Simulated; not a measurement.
The numbers below are computed, except where a source is named.
All-electron atom: Ac II in [Rn] 6d1 7s1 (not the ground configuration). Code: a radial shooting solver on a logarithmic mesh with Libxc functionals. Model: Dirac Kohn-Sham, PBE, spin-unpolarised, spherical densities, finite nucleus; open shells fill j = l - 1/2 first; Fermi nuclear charge, rms radius 5.6697 fm. Some entries of the table are withheld. Estimate them.

orbital,occ.,eigenvalue (eV),<1/r> (bohr^-1),<r> (bohr)
1s1/2,2,-106762.6,115.6,0.01434
2s1/2,2,-19694.61,(1),0.05946
2p1/2,2,-18985.78,29.00,(2)
2p3/2,4,-15736.31,21.93,(3)
3s1/2,2,-4914.483,10.60,0.1547
3p1/2,2,-4589.099,10.51,0.1455
3p3/2,4,-3847.155,8.649,0.1632
3d3/2,4,-3319.805,8.552,0.1410
3d5/2,6,-3166.708,8.163,0.1463
4s1/2,2,-1224.971,4.534,(4)
4p1/2,2,-1079.249,4.426,0.3365
4p3/2,4,-889.2052,3.785,0.3724
4d3/2,4,-653.7398,3.600,0.3710
4d5/2,6,-618.4999,3.464,0.3819
4f5/2,6,-309.9780,3.180,0.3761
4f7/2,8,-301.1027,3.129,0.3817
5s1/2,2,-266.8879,1.980,0.7152
5p1/2,2,-211.9615,1.868,0.7480
5p3/2,4,-169.3512,1.633,0.8280
5d3/2,4,-89.0246,1.403,0.9448
5d5/2,6,-82.8527,1.353,0.9744
6s1/2,2,-45.9316,0.8242,1.604
6p1/2,2,-30.7158,(5),1.807
6p3/2,4,-24.0007,(6),2.041
7s1/2,1,-8.6082,0.3127,4.028
6d3/2,1,-7.6400,0.4069,3.132
6d5/2,0,-7.1831,0.3891,3.267

Answer. 
(1) 2s1/2 <1/r> (bohr^-1): 29.03
(2) 2p1/2 <r> (bohr): 0.04833
(3) 2p3/2 <r> (bohr): 0.05815
(4) 4s1/2 <r> (bohr): 0.3376
(5) 6p1/2 <1/r> (bohr^-1): 0.7238
(6) 6p3/2 <1/r> (bohr^-1): 0.6299

The run behind this took 0.25 s of wall time on one thread (processor not recorded).
